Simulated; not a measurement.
Results of a calculation; reference values are marked as such.
All-electron atom: Rf+ in [Rn] 5f14 6d1 7s2. Code: a radial shooting solver on a logarithmic mesh with Libxc functionals. Model: Dirac Kohn-Sham, PBE, spin-unpolarised, spherical densities, finite nucleus; open shells are shared between the two j in proportion to 2j + 1; Fermi nuclear charge, rms radius 5.95 fm (estimated from 0.836 A^(1/3) + 0.57 fm).

Radial electron density D(r) = 4 pi r^2 rho(r):

```
   r/bohr * D(r) (the largest magnitude, 205, reaches the edge; | marks zero)
 0.002112 |                         *
 0.002931 |                                 *
 0.004069 |                                         *
 0.005604 |                                             *
 0.007779 |                                              *
   0.0108 |                                          *
  0.01499 |                                       *
  0.02081 |                                           *
  0.02889 |                                                    *
   0.0401 |                                                     *
  0.05523 |                                             *
  0.07667 |                                                 *
   0.1064 |                                                      *
   0.1477 |                                       *
   0.2051 |                                       *
   0.2847 |                                     *
   0.3952 |                  *
   0.5443 |               *
   0.7556 |           *
    1.049 |      *
    1.456 |  *
    2.021 |*
    2.806 *
    3.895 *
    5.364 *
    7.446 *
```

D(r) has 5 maxima, at r = 0.00679, 0.0350, 0.0990, 0.239, 0.544 bohr, and minima at 0.0151, 0.0613, 0.173, 0.487 bohr, inside which lie 2.16, 10.70, 30.41, 63.85 electrons.

Run time: the run behind this needed 0.28 s (wall time) on one thread (processor not recorded).
